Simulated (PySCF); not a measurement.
# Computed properties of C3H5GeNO, SMILES [Ge@@H]1([O]C=[N]1)[CH]=C

C3H5GeNO, SMILES C=[CH][Ge@@H]1[N]=C[O]1. Geometry optimised at PBE0-D3(BJ)/def2-SVP. The structure was generated by enumeration; whether it is a known compound was not checked. Other conformers were not sampled. All values are computed for the isolated molecule unless a solvent is named; none is compared with measurement here.

**Structure.** All 27 harmonic modes at PBE0-D3(BJ)/def2-SVP (PySCF) are real, so it is a minimum.

**Vibrations.** The strongest infrared lines (harmonic, unscaled, degenerate partners summed) lie at 1174 cm⁻¹ (148 km/mol, C 39 %, O 36 %, H 25 %), 743 cm⁻¹ (138 km/mol, H 88 %), 1636 cm⁻¹ (130 km/mol, C 57 %, N 37 %). The softest mode is at 85 cm⁻¹ and the zero-point energy is 47.1 kcal/mol.

**Electronic structure.** ωB97X/def2-TZVP (PySCF) places the frontier levels at -9.81 and 0.78 eV, a gap of 10.59 eV, and gives a dipole moment of 2.72 D and a mean polarisability of 67.7 bohr³. PBE/def2-TZVP (PySCF) at the same geometry gives -6.01 and -2.28 eV, so its gap is 6.86 eV narrower. An orbital gap is neither the optical nor the fundamental gap.

**Excitations.** TDDFT-ωB97X/def2-SVPD (PySCF) has S1 at 5.71 eV (217 nm, f = 0.026, weak); the most intense of the 10 singlets computed lies at 7.14 eV (f = 0.21). T1 (TDA) is at 4.27 eV. TDDFT-PBE/def2-SVPD (PySCF) puts S1 at 3.90 eV. No vertical singlet excitation falls in the visible range (under 3.1 eV).

**NMR.** GIAO shifts at PBE0/pcSseg-1 (PySCF) (non-relativistic, atoms alike by connectivity averaged): ¹³C from 141.3 to 184.8 ppm against TMS; ¹H from 6.8 to 7.9 ppm against TMS.
